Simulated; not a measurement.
Input for the program: R-wB97M-V/def2-TZVPP on AsBH6 (SMILES B.[AsH3]), atoms moved off the minimum.

Input:
```yaml
crystal:
  periodic: [false, false, false]
  atoms:
    - {symbol: B, position_ang: [0.55222666, 1.39727542, 0.93645461]}
    - {symbol: H, position_ang: [1.69886855, 1.12598486, 1.02341342]}
    - {symbol: H, position_ang: [0.26778375, 2.27612600, 0.22685833]}
    - {symbol: H, position_ang: [-0.09719011, 1.27232890, 1.96744257]}
    - {symbol: As, position_ang: [-0.07562165, -0.29253175, -0.18012391]}
    - {symbol: H, position_ang: [0.46773370, -0.53241293, -1.54321192]}
    - {symbol: H, position_ang: [-1.56919126, -0.31160333, -0.53983114]}
    - {symbol: H, position_ang: [0.04450083, -1.67376143, 0.38973527]}
basis:
  gaussian:
    orbitals: def2-TZVPP
hamiltonian:
  xc: {name: wB97M-V}
scf: {lower_state_search: off}
output: {forces: true}
```

Program output:

```
WARN dft: RAYON_NUM_THREADS=1 ignored (pool sized by the plan → 1); use --threads N
Functional definition: wB97M-V
these checks for a lower state are left out or cut short: stability, starts, cluster_reference, orbital_swaps, neighbouring_geometries, increment
integrals: 0.09 GiB planned
927 factors; their error is unknown
integrals: 0.12 GiB planned
232 factors; integrals over basis functions are off by at most 1.6e-5 eV
mean field: 0.81 GiB planned
mean field evaluation 1: about -61607.7908 eV, gradient 2.8e1 eV
mean field evaluation 2: about -61609.2523 eV, gradient 2.0e1 eV
mean field evaluation 4: about -61610.0427 eV, gradient 9.7e-1 eV
mean field evaluation 8: about -61610.1952 eV, gradient 3.0e-1 eV
mean field evaluation 16: about -61610.1953 eV, gradient 3.8e-5 eV
mean field -61610.19530014 eV, -2264.1329163900 hartree, gradient 8.8e-6 eV, S^2 0.000000; 0 other end points of the search recorded, 0 dependent functions left out
the calculation of the forces begins
reference -61610.19534998 eV, -2264.1329182216 hartree; 22, 22 occupied and 141, 141 virtual orbitals, 927 factors
Total energy: -61610.19534998 eV, -2264.1329182216 hartree
Atom 0 at     0.552227     1.397275     0.936455 Å, force    -0.354605    -1.019294     0.705343 eV/Å
Atom 1 at     1.698869     1.125985     1.023413 Å, force     0.494562     0.103151     0.143236 eV/Å
Atom 2 at     0.267784     2.276126     0.226858 Å, force    -0.206441     0.621528    -0.480152 eV/Å
Atom 3 at    -0.097190     1.272329     1.967443 Å, force     0.249929     0.059417    -0.468097 eV/Å
Atom 4 at    -0.075622    -0.292532    -0.180124 Å, force    -0.982712     0.416422     0.205657 eV/Å
Atom 5 at     0.467734    -0.532413    -1.543212 Å, force     0.152367    -0.073961    -0.210523 eV/Å
Atom 6 at    -1.569191    -0.311603    -0.539831 Å, force     0.616331    -0.105642     0.124165 eV/Å
Atom 7 at     0.044501    -1.673761     0.389735 Å, force     0.030568    -0.001621    -0.019629 eV/Å
Dipole moment:    -0.216602    -0.629477    -0.432142 e Å
Checks for a lower state left out: stability, starts, cluster_reference, orbital_swaps, neighbouring_geometries, increment
```

The run converged.

Cost: very roughly 16 core-seconds.
